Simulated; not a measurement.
Ideal-gas functions of `P[SiH2][GaH2]` at 400 K and 1 bar, from a frequency run at PBE0-D4/def2-TZVP.

Molar mass 134.83 g/mol, point group C1 (symmetry number 1), electronic degeneracy 1, moments of inertia 55.973, 359.46, 401.1 u Å². Harmonic wavenumbers (cm⁻¹, unscaled): 36, 84, 135, 317, 324, 437, 450, 518, 594, 630, 715, 755, 800, 928, 1091, 1948, 1958, 2181, 2208, 2404, 2414.

Use S(trans) = R[1.5 ln M + 2.5 ln T − 1.1517]; rotational temperatures θ = 24.2544 K / I; S(rot) = R[ln(√π/σ · √(T³/θAθBθC)) + 1.5]; for each mode x = 1.438777 ν̃/T, S = R[x/(eˣ − 1) − ln(1 − e⁻ˣ)] and H = RT x/(eˣ − 1); 1 cm⁻¹ = 0.0119627 kJ/mol; R = 8.31446 J/(mol·K).

By hand: the entropy, in J/(mol·K).

Translation 176.1. Rotation: θ = 0.4333, 0.0675, 0.0605 K, giving 118.3. Vibration, mode by mode: 25.32, 18.30, 14.40, 7.66, 7.50, 5.36, 5.16, 4.25, 3.42, 3.09, 2.43, 2.17, 1.91, 1.32, 0.82, 0.06, 0.06, 0.03, 0.03, 0.01, 0.01, in all 103.3. Electronic 0.0. Sum 397.7 J/(mol·K).

By hand: H − E and G − E in kJ/mol, counted from the electronic energy.

Zero-point energy ½ × 20927 × 0.0119627 = 125.2; thermal vibration 20.4; translation, rotation and pV give 4 RT = 13.3. H − E = 158.9 kJ/mol, and G − E = 158.9 − 400 × 397.7/1000 = -0.2 kJ/mol.

Vibration gives 26 % of the entropy, 58.0 J/(mol·K) of it from the modes under 150 cm⁻¹: soft modes count most, and the harmonic formula is weakest for them. The sum counts one conformer and one mirror image; others add a mixing term.

Wall times of runs on this molecule (9 atoms): PBE0-D4/def2-TZVP relaxation, 2.4 min; PBE0-D4/def2-TZVP vibrational analysis, 2.4 min. They ran on 2 threads of Arm Neoverse V2. The hosts were shared, and the program was a development build.
